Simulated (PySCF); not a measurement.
Isomers of C2H8B2. Gas-phase values, no solvent. One relaxed conformer stands for each flexible species; it need not be the lowest. Strings in code marks are SMILES.

The four lowest singlet excitations (Tamm–Dancoff). Calculation: PBE-D3(BJ)/def2-TZVP // B3LYP-D3(BJ)/def2-TZVP (PySCF). Excitations are Tamm–Dancoff values on a coarser integration grid. The basis has no diffuse functions, so Rydberg states are missing or too high.

```tsv
state	energy (eV)	wavelength (nm)	oscillator strength
S1	4.20	295	0.012
S2	5.11	243	0.003
S3	5.46	227	0.033
S4	5.87	211	0.000
```

Q: Which member gives these states?
(A) `BBCC`
(B) `BB(C)C`
(C) `BCBC`

A: B, `BB(C)C`
